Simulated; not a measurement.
Reactions of CH7BrSi2 (`C[SiH2][SiH2]Br`).

Program: an electronic-structure code. Geometries: PBE0-D4/def2-TZVP. ΔE: electronic, gas phase. CCSD(T)/CBS is the MP2 limit (def2-TZVPP, def2-QZVPP) plus CCSD(T) − MP2 in def2-TZVPP, frozen cores. This one scheme is used for every species. Functionals use def2-TZVPP. B3LYP here is the variant with VWN-RPA as its local correlation; programs differ in this. Elements past krypton have def2 core potentials. For Br, Sn outer-core shells are correlated without core-valence functions, which leaves a few kJ/mol of doubt a bond. Scalar relativity is left out up to krypton. Each species was taken in one conformer, which may not be the lowest.

```csv
reaction,B3LYP-D4 (eV),r2SCAN-D4 (eV),ωB97M-V (eV),MP2/CBS(def2) (eV)
`C[SiH2][SiH2]Br` + `C=C(C)C(=O)O` → `C=C(C)C(=O)OC` + `[SiH3][SiH2]Br`,0.82,0.87,0.88,0.94
`C[SiH2][SiH2]Br` + `[NH2][SnH3]` → `C[SiH2][NH][SnH3]` + `[SiH3]Br`,-0.58,-0.53,-0.64,-0.71
`C[SiH2][SiH2]Br` + H₂O → `C[SiH2]O` + `[SiH3]Br`,-0.89,-0.87,-0.95,-0.93
`C[SiH2][SiH2]Br` + `BOC` → `BO[SiH2]Br` + `C[SiH2]C`,-1.76,-1.78,-1.86,-1.99
`C[SiH2][SiH2]Br` + `[SiH3]S` → `C[SiH2]S[SiH3]` + `[SiH3]Br`,-0.64,-0.65,-0.70,-0.78
`C[SiH2][SiH2]Br` + `BSC=C` → `BS[SiH2][SiH2]C` + `C=CBr`,0.64,0.66,0.65,0.66
`C[SiH2][SiH2]Br` + `N[SiH2]OCO` → `C[SiH2]O[SiH2]N` + `OC[SiH2]Br`,-1.50,-1.47,-1.55,-1.66
```

Task: Give the CCSD(T)/CBS values in the same order. (Best estimate.)

Result: Computed: 0.87, -0.64, -0.88, -1.85, -0.68, 0.65, -1.55 eV.

Largest T1 diagnostic: 0.014, for `C=C(C)C(=O)O`.

Wall-clock times of runs on species here (3 to 15 atoms): PBE0-D4/def2-TZVPP single point (20 runs), 0.2 to 4.8 s each on 2 to 4 threads, plus one NVIDIA H100 GPU for one of the runs; PBE0-D4/def2-TZVP vibrational analysis (14 runs), 0.8 s to 2.9 min each on 2 to 4 threads. They ran on various AMD EPYC, Arm Neoverse and Intel Xeon processors (where recorded). Some hosts and some GPUs were shared with other jobs. The program was a development build.
